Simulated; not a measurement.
The numbers below are computed, except where a source is named.
The nuclear charge of the americium ion Am+ is varied continuously with 94 electrons held in [Rn] 5f7 7s1. Level of theory: Dirac Kohn-Sham, BLYP, spin-unpolarised, spherical densities, point nucleus; open shells fill j = l - 1/2 first (a radial shooting solver on a logarithmic mesh with Libxc functionals). By the Hellmann-Feynman theorem dE/dZ = E(electron-nucleus)/Z, the electronic potential at the nucleus.

| Z | E (hartree) | E(electron-nucleus)/Z (hartree) | HOMO | e(HOMO) (eV) | <r> HOMO (bohr) |
|---|---|---|---|---|---|
| 94.5 | -30105.7431 | -828.828 | 5f7/2 | -2.388 | 1.552 |
| 95 | -30522.1771 | -836.915 | 5f7/2 | -7.680 | 1.397 |
| 95.5 | -30942.6671 | -845.054 | 7s1/2 | -12.716 | 3.481 |
| 96 | -31367.2420 | -853.256 | 7s1/2 | -16.718 | 3.281 |

The central difference of E at Z = 95 is -836.924 hartree, to compare with the third column; the second derivative is -16.2 hartree.

Timing: 4 timed runs behind this took 0.36 to 0.38 s of wall time each, on one thread (processor not recorded).
